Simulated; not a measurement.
One start relaxed at several levels (unnamed code in def2-TZVP; the program runs unrestricted): NTi, multiplicity 2.

```xyz
2

Ti     0.0425    -0.0455    -0.8669
N     -0.0425     0.0455     0.8669
```
Charge 0, spin multiplicity 2.

Bonds are judged by distance (1.2 times the sum of covalent radii, 1.32 for bridging hydrogen, 1.5 where pieces are held stiffly; atoms across a flat four-ring of two O, N, S or halogen bridges, and doubly bridged s-block atoms, are not joined).

The multiplicity alone is fixed; the levels may sit in different spatial states.

```tsv
level	first stationary point	lowering from it (kcal/mol)	final structure	point group	N–Ti bonds (Å)	lowest mode (cm⁻¹)	rough cost (core-s, shared machine)
PBE	minimum	0.0	same bonds	C∞v	1.576	1090	80
r2SCAN	minimum	0.0	same bonds	C∞v	1.569	1108	100
B3LYP (VWN5)	minimum	0.0	same bonds	C∞v	1.557	1147	100
PBE0	minimum	0.0	same bonds	C∞v	…	…	100
```

**Question.** Estimate the withheld PBE0 entries.

**Answer.** 
- PBE0, N–Ti bonds (Å): 1.543
- PBE0, lowest mode (cm⁻¹): 1180

No other multiplicity that converged ends lower.
PBE, PBE0: At the end point <S²> = 0.76.
r2SCAN: At the end point <S²> = 0.77.
B3LYP (VWN5): At the end point <S²> = 0.75.
